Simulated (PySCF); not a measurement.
The numbers below are computed, except where a source is named.
## CH9GeOSi2

The system: CH9GeOSi2, a small molecule (built as: Si site whose three back bonds go to CH2SiH3, GeH3, OH); neutral, doublet. The structure, one conformer, was relaxed in the gas phase by PBE0-D3(BJ)/def2-SVP. No frequency run checks that it is a minimum.

SMILES: O[Si]([GeH3])C[SiH3]

```xyz
14

Si   -0.215    0.759   -1.090
C     0.587    1.133    0.585
Si   -0.169    0.142    2.001
Ge    0.595   -1.286   -2.017
O    -1.872    0.541   -0.898
H     0.510    2.209    0.822
H     1.665    0.905    0.505
H    -1.578    0.585    2.237
H    -0.175   -1.314    1.670
H     0.595    0.344    3.272
H     2.127   -1.188   -2.168
H    -0.013   -1.515   -3.412
H     0.274   -2.514   -1.138
H    -2.338    1.183   -0.353
```
Atoms count from 1 in this order.

EPR values by unrestricted B3LYP, IGLO-III on C O Si, def2-TZVP-core on Ge, pcH-1 on H (-core: s and p functions uncontracted, three tight s functions added).

Task: Predict g and the largest hyperfine couplings. Where does the spin sit?

Result: g = 2.0011, 2.0022, 2.0043. The spin sits on Si1 (80 %, bonded to 1 C + 1 Ge + 1 O) by Mulliken populations.
```tsv
atom	isotope	isotropic (MHz)	dipolar, principal values (MHz)
Si1	29Si	-540.3	-137.3, 68.1, 69.1
H13	1H	69.4	-1.9, -0.4, 2.3
Ge4	73Ge	-46.6	-8.3, 3.5, 4.8
O5	17O	-13.1	-31.7, 15.3, 16.4
C2	13C	31.0	-6.2, -5.0, 11.2
Si3	29Si	-29.8	-6.9, 3.2, 3.7
```

Task: How do the isotropic couplings move with BHandHLYP?

Result: Si1 -540.3 to -574.8 MHz, H13 69.4 to 67.6 MHz, Ge4 -46.6 to -46.1 MHz, O5 -13.1 to -18.6 MHz.

Hyperfine couplings lack scalar relativity, which matters from Cu on.

Time and hardware: of two timed runs behind this (inputs of 14 atoms), the shorter needed 3 min of wall time and the longer 3.4 min, on one thread of Arm Neoverse V1. The hosts were shared, so the times are rough.
